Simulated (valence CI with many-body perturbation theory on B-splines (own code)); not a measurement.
Values are calculated unless marked as measured or tabulated.
**Hyperfine factors and g values of Fl49+**

Level of theory: valence CI with perturbative core correlation (CI+MBPT): five valence electrons over a frozen Dirac-Fock core [Kr] 4d10 4f14, radial functions for each j: 11 s, 11 p, 10 d, 8 f, 5 g, 2 h, with the one-electron correlation potential Σ1, the two-electron term Σ2, the three-electron term Σ3, Breit, model QED; selected CI, second order for the rest, scaled by the run's own slope (own B-spline code, finite nucleus).

No measured spectrum was set against this ion. As an estimate, large intervals hold to a few tenths of a per cent, small ones and those within an open d or f shell to about a per cent. The list stops below the first excitations out of the core. The start configuration was taken from a lighter ion of the sequence.

A/g_I is the dipole constant over the nuclear g factor μ/I (μ in nuclear magnetons, uniformly magnetised nucleus), B/Q the quadrupole constant per barn. Both hold the static response of the core; the bare values leave it out. Large factors of s and p1/2 electrons are usually good to 5 to 10 %; those of open d and f shells near neutrality can be off by tens of per cent, and small factors of p3/2, d and f electrons come from cancelling terms and can be off by a factor of two or in sign, in half-filled shells by more. B is blank for J = 1/2, where it vanishes, and for nearly pure S terms. Energies count from the lowest level.

Levels are named by their leading jj configuration (3d3/2^4 stands for four electrons in 3d with j = 3/2), which in mixed levels can hold well under half, so a name can repeat and another be missing.

```
                     Level  E (cm⁻¹)      g  A/g_I (MHz)  A/g_I bare  B/Q (MHz/b)  B/Q bare
(5s^2 5p1/2^2 5p3/2) J=3/2         0  1.336        83600       77800       218000    209000
(5s^2 5p1/2^2 5d3/2) J=3/2   1424600  0.790        47100       44000        41900     38200
(5s^2 5p1/2^2 5d5/2) J=5/2   1878700  1.198        14600       13800        27900     24100
(5s^2 5p1/2 5p3/2^2) J=3/2   2405400  1.463      -530000     -516000        12700     12200
(5s^2 5p1/2 5p3/2^2) J=5/2   2440700  1.194       698000      673000          575       616
(5s^2 5p1/2 5p3/2^2) J=1/2   2492200  0.657      3160000     3050000
```

Timing: the run behind this took 2.2 min on one thread of AMD EPYC 7R43 (Zen 3). The host was shared, so the time is rough.
